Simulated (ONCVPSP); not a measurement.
## Varying the ONCV potential for polonium (Po)

Base potential:

* Element: polonium (Po)
* Generator: ONCVPSP 4.0.1
* Type: optimised norm-conserving Vanderbilt (ONCV)
* Functional: PBE
* Relativity: scalar-relativistic
* Frozen core: [Xe] 4f14
* Valence charge: 16
* Reference configuration: 5d10 6s2 6p4
* Partial waves: 6s: rc 1.95 bohr, ncon 4, nbas 8, qcut 3.4 1/bohr, 2 projectors, debl 2 Ha; 6p: rc 2.00 bohr, ncon 4, nbas 7, qcut 4.7 1/bohr, 2 projectors, debl 0.5 Ha; 5d: rc 1.50 bohr, ncon 5, nbas 9, qcut 11.9 1/bohr, 2 projectors, debl 3.3 Ha; f scattering state at 0.42 Ha: rc 1.85 bohr, ncon 4, nbas 8, qcut 6 1/bohr, 2 projectors, debl 0.4 Ha
* Local potential: polynomial inside 1.15 bohr (lpopt 1, dvloc0 3 Ha)
* Core correction: none

Cutoffs, loose and tight: the cutoffs (Ha) at which the residual kinetic energy of the hardest occupied pseudo-wave falls to 1 and 0.1 mHa per electron. They do not see the model core or the augmentation charge, which bear on the density cutoff. Test errors are all-electron minus pseudo excitation energies from the reference, over the configurations 5d10 6s2 6p3; 5d10 6s2 6p2; 5d10 6s2 6p1; 5d10 6s2 6p0. A dash means not determined; rows that change the core or the reference have their own tests.

A true bound ghost makes a file unfit for plane-wave use even where its test errors are small: the radial tests pick states by their node count and pass the ghost by.

```tsv
change	outcome	cutoff, loose	cutoff, tight	bound ghosts	GHOST(+) flags above zero	largest test error (meV)
base	generated	31 Ha	51 Ha	s, p	f	-23
f: debl 5.55	generated	31 Ha	51 Ha	s, p	f	-23
s: qcut 3.9; p: qcut 5.4; d: qcut 13.7; f: qcut 6.9	failed: ERROR pspot: first pseudo wave function has node, program will stop	–	–	–	–	–
local potential polynomial inside 1.50 bohr (lpopt 5, dvloc0 2 Ha)	generated	31 Ha	51 Ha	p, s	none	-23
s: ncon 5, nbas 9	generated	31 Ha	51 Ha	s, p	f	-23
p: qcut 6.5	generated	31 Ha	51 Ha	s, p	p, f	-22
all radii scaled by about 1.08 (s 2.12, p 2.16, d 1.62, f 2.00 bohr); local potential polynomial inside 1.24 bohr (lpopt 1, dvloc0 3 Ha)	generated	27 Ha	47 Ha	s	p	-25
local potential polynomial inside 1.15 bohr (lpopt 1, dvloc0 8.5 Ha)	generated	31 Ha	51 Ha	p, s	f	-23
core [Kr] 4d10 4f14, valence charge 24; reference 5s2 5p6 5d10 6s1.75 6p4.25; waves now 5s+6s: rc 1.20 bohr, ncon 5, nbas 8, qcut 12.5 1/bohr, 2 projectors; 5p+6p: rc 1.50 bohr, ncon 4, nbas 9, qcut 9.8 1/bohr, 2 projectors; 5d: rc 1.10 bohr, ncon 3, nbas 8, qcut 9.2 1/bohr, 2 projectors, debl 1.9 Ha; f scattering state at 0.09 Ha: rc 1.10 bohr, ncon 5, nbas 8, qcut 9.7 1/bohr, local; local potential the f channel	failed: ERROR pspot: first pseudo wave function has node, program will stop	–	–	–	–	–
```

**Question.** What comes out with this change to the base: d: rc 1.38?

**Answer.** outcome: generated; cutoff, loose: 43 Ha; cutoff, tight: 55 Ha; bound ghosts: s, p; GHOST(+) flags above zero: f; largest test error (meV): -23.

**Question.** What comes out with this change to the base: d: nbas 8?

**Answer.** outcome: generated; cutoff, loose: 39 Ha; cutoff, tight: 53 Ha; bound ghosts: s, p; GHOST(+) flags above zero: f; largest test error (meV): -23.

**Question.** What comes out with this change to the base: d: rc 1.04; local potential polynomial inside 1.04 bohr (lpopt 1, dvloc0 3 Ha)?

**Answer.** outcome: generated; cutoff, loose: 38 Ha; cutoff, tight: 55 Ha; bound ghosts: s, p; GHOST(+) flags above zero: f; largest test error (meV): -24.

Run times: 12 timed runs behind this (2 unconverged or failed) lasted 0.24 to 8.2 s of wall time each (median 6.1 s), on one thread (processor not recorded).
